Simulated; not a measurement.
`C=C[Si](N)(F)Cl` + NH₃ → `C=C[Si](N)(N)F` + HCl  (ligand exchange at the Si–Cl bond)

Isolated molecules relaxed with PBE0-D4/def2-TZVP; ΔE leaves out vibrations. CCSD(T)/CBS is the MP2 limit (def2-TZVPP, def2-QZVPP) plus CCSD(T) − MP2 in def2-TZVPP, frozen cores. This one scheme is used for every species. DFT in def2-TZVPP. One conformer a species, not always the lowest.

```
        level  ΔE (kJ/mol)
      PBE0-D4         39.6
      ωB97X-V         36.7
         PBE0         39.1
MP2/CBS(def2)         39.6
```

**Question.** What does CCSD(T)/CBS give? (An estimate is asked.)

**Answer.** The program gave: +35.6 kJ/mol. The listed levels differ from it by 4.0, 1.1, 3.5, 4.0 kJ/mol.

Largest T1 diagnostic among the species: 0.011.

CCSD(T)/CBS has its own doubt, a few kJ/mol and more with outer-core shells, so smaller differences from it don't rank the levels.

Wall times of runs on species here: MP2/def2-QZVPP single point (2 runs), 4.6 to 28 s each. They ran on 2 to 4 threads of AMD EPYC 7R13 or Arm Neoverse V2, plus one NVIDIA H100 GPU for one of the runs. Shared hosts and GPUs; development build.
